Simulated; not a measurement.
All-electron atom: the fermium ion Fm11+ in [Xe] 4f14 5d9 5f6 6s2 6p4 (not the ground configuration).

Calculated with a radial shooting solver on a logarithmic mesh with Libxc functionals: scalar-relativistic Kohn-Sham, r2SCAN, spin-polarised, spherical densities, finite nucleus; open shells are filled with parallel spins first (spin-orbit coupling, left out, can overturn this in heavy ions); meta-GGA in the generalised Kohn-Sham scheme; Fermi nuclear charge, rms radius 5.89 fm (estimated from 0.836 A^(1/3) + 0.57 fm).

Energy parts (Ry):
| part | energy |
|---|---|
| total | -69316.6096 |
| kinetic | 84720.5187 |
| electron-nucleus | -177092.9743 |
| Hartree | 24140.8350 |
| exchange-correlation | -1084.9889 |

Orbitals (lengths in bohr, moments of r in powers of bohr; <r^-3> diverges for s and p1/2):
orbital  occ.  eigenvalue (Ry)      <r^2>  <r^-3>
1s up       1        -10504.39  0.0002050       -
1s down     1        -10504.37  0.0002050       -
2s up       1        -2045.172   0.003026       -
2s down     1        -2045.136   0.003026       -
2p up       3        -1646.767   0.002845   68360
2p down     3        -1646.727   0.002845   68370
3s up       1        -542.4682    0.01941       -
3s down     1        -542.3237    0.01940       -
3p up       3        -433.6497    0.02160   17180
3p down     3        -433.4928    0.02159   17180
3d up       5        -350.8992    0.01816    1749
3d down     5        -350.7623    0.01815    1750
4s up       1        -156.4592    0.08786       -
4s down     1        -156.3644    0.08794       -
4p up       3        -120.9038     0.1050    4734
4p down     3        -120.8395     0.1050    4726
4d up       5        -89.20928     0.1136   447.4
4d down     5        -89.12529     0.1135   446.8
4f up       7        -57.25639     0.1074   103.1
4f down     7        -57.10797     0.1072   103.0
5s up       1        -47.57058     0.3572       -
5s down     1        -47.06973     0.3544       -
5p up       3        -36.11359     0.4536    1234
5p down     3        -35.49196     0.4503    1253
5d up       5        -24.98434     0.5856   102.7
5d down     4        -24.29665     0.5828   104.1
5f up       6        -14.30301     0.8806   16.97
5f down     0        -13.60656     0.8914   16.99
6s up       1        -17.49768      1.386       -
6s down     1        -16.88779      1.412       -
6p up       3        -13.90097      1.825   320.2
6p down     1        -13.38501      1.875   306.6

The highest occupied level is 6p down at -182.11 eV. The configuration is held as typed, so some empty levels lie below it. The spin density at the nucleus is -114.8 e/bohr^3 (1s -14.3, 2s -14.0, 3s -56.5, 4s 126.1, 5s -272.2, 6s 116.1). The density falls to 0.001 e/bohr^3 at r = 2.54 bohr. The electron density at the nucleus is 1.368e+07 e/bohr^3 (large components only). Summed over all electrons, <r^2> = 27.93 bohr^2, which gives a Langevin (diamagnetic) susceptibility term of -22.1 x 10^-6 cm^3/mol.

The run behind this took 0.19 s (wall time) on one thread (processor not recorded).
